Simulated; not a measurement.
Results of a calculation; reference values are marked as such.
Ac49+, configuration [Ar] 3d10 4s1.75 4p6 4d4 4f0.25 (fractional occupations, a model configuration). Code: a radial shooting solver on a logarithmic mesh with Libxc functionals. Model: non-relativistic Kohn-Sham, B86b exchange with PBE correlation, spin-polarised, spherical densities, point nucleus; open shells are filled with parallel spins first (spin-orbit coupling, left out, can overturn this in heavy ions); relativity is left out, which matters for an element this heavy.

Local quantities along the radius. ELF = 1/(1 + alpha^2) is the electron localisation function; alpha = (tau - tau_W)/tau_unif compares the Pauli kinetic energy density with that of the uniform gas (summed over spins).

r (bohr),ELF,alpha
0.0008095,0.999,0.02451
0.0009127,0.999,0.02512
0.001029,0.999,0.02583
0.00116,0.999,0.02665
0.001308,0.999,0.02761
0.001475,0.999,0.02874
0.001663,0.999,0.03007
0.001875,0.999,0.03164
0.002114,0.999,0.03351
0.002384,0.999,0.03575
0.002688,0.999,0.03846
0.00303,0.998,0.04177
0.003417,0.998,0.04585
0.003852,0.997,0.05093
0.004343,0.997,0.05734
0.004897,0.996,0.06552
0.005521,0.994,0.07615
0.006225,0.992,0.09015
0.007019,0.988,0.1089
0.007914,0.982,0.1346
0.008923,0.972,0.1702
0.01006,0.954,0.2206
0.01134,0.921,0.2925
0.01279,0.865,0.3955
0.01442,0.774,0.5410
0.01626,0.648,0.7371
0.01833,0.512,0.9770
0.02067,0.402,1.219
0.0233,0.344,1.381
0.02607,0.341,1.391
0.02939,0.389,1.252
0.03314,0.482,1.037
0.03736,0.588,0.8369
0.04212,0.672,0.6988
0.0475,0.713,0.6348
0.05355,0.704,0.6477
0.06038,0.642,0.7462
0.06808,0.533,0.9358
0.07676,0.422,1.171
0.08654,0.371,1.303
0.09758,0.408,1.204
0.11,0.522,0.9569
0.124,0.650,0.7339
0.1399,0.728,0.6106
0.1577,0.732,0.6050
0.1778,0.629,0.7674
0.2005,0.405,1.212
0.226,0.237,1.792
0.2548,0.258,1.696
0.2873,0.472,1.058
0.324,0.708,0.6415
0.3653,0.806,0.4909
0.4118,0.807,0.4891
0.4643,0.730,0.6078
0.5236,0.545,0.9143
0.5903,0.268,1.651
0.6656,0.071,3.604
0.7504,0.011,9.642
0.8461,0.001,32.23
0.954,0.000,137.8
1.076,0.000,772.7

On this mesh the ELF has minima near r = 0.026, 0.087, 0.23 bohr, which separate the shells, and maxima near 0.047 (0.71), 0.16 (0.73), 0.41 (0.81).

The run behind this took 0.14 s of wall time on one thread (processor not recorded).
